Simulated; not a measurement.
Question: Hs XLIX, configuration [Xe] 4f4 6s2 (not the ground configuration). Calculated with a radial shooting solver on a logarithmic mesh with Libxc functionals: Dirac Kohn-Sham, PBE, spin-unpolarised, spherical densities, finite nucleus; open shells fill j = l - 1/2 first; Fermi nuclear charge, rms radius 5.97 fm (estimated from 0.836 A^(1/3) + 0.57 fm). Some entries of the table are withheld. Estimate them.

orbital,occ.,eigenvalue (eV),<r> (bohr),<1/r> (bohr^-1)
1s1/2,2,-175749.6,0.01052,169.8
2s1/2,2,-36928.83,0.04320,44.89
2p1/2,2,-35973.71,0.03388,45.27
2p3/2,4,-27150.07,0.04656,27.51
3s1/2,2,-11470.69,0.1135,15.95
3p1/2,2,(1),0.1053,(2)
3p3/2,4,(3),0.1274,(4)
3d3/2,4,-8177.437,0.1088,11.11
3d5/2,6,-7795.142,0.1149,10.36
4s1/2,2,-4666.998,0.2364,7.108
4p1/2,2,-4452.574,0.2314,7.036
4p3/2,4,-3789.960,0.2676,5.416
4d3/2,4,-3461.587,0.2562,5.276
4d5/2,6,-3344.370,0.2656,5.007
4f5/2,4,-2940.812,0.2398,4.822
4f7/2,0,-2904.037,0.2439,4.723
5s1/2,2,(5),0.4288,3.702
5p1/2,2,-2290.361,0.4296,3.641
5p3/2,4,-2039.411,0.4809,2.996
5d3/2,0,-1882.794,0.4820,2.893
5d5/2,0,-1837.586,0.4945,2.784
6s1/2,2,-1454.542,0.6889,(6)
6p1/2,0,-1401.370,0.6962,2.207
6p3/2,0,-1281.254,0.7614,1.895
7s1/2,0,-980.8678,1.011,(7)

Answer: 
(1) 3p1/2 eigenvalue (eV): -11016.16
(2) 3p1/2 <1/r> (bohr^-1): 15.94
(3) 3p3/2 eigenvalue (eV): -8880.184
(4) 3p3/2 <1/r> (bohr^-1): 11.23
(5) 5s1/2 eigenvalue (eV): -2392.879
(6) 6s1/2 <1/r> (bohr^-1): 2.244
(7) 7s1/2 <1/r> (bohr^-1): 1.512

Cost: the calculation behind this took 0.12 s on one thread (processor not recorded).
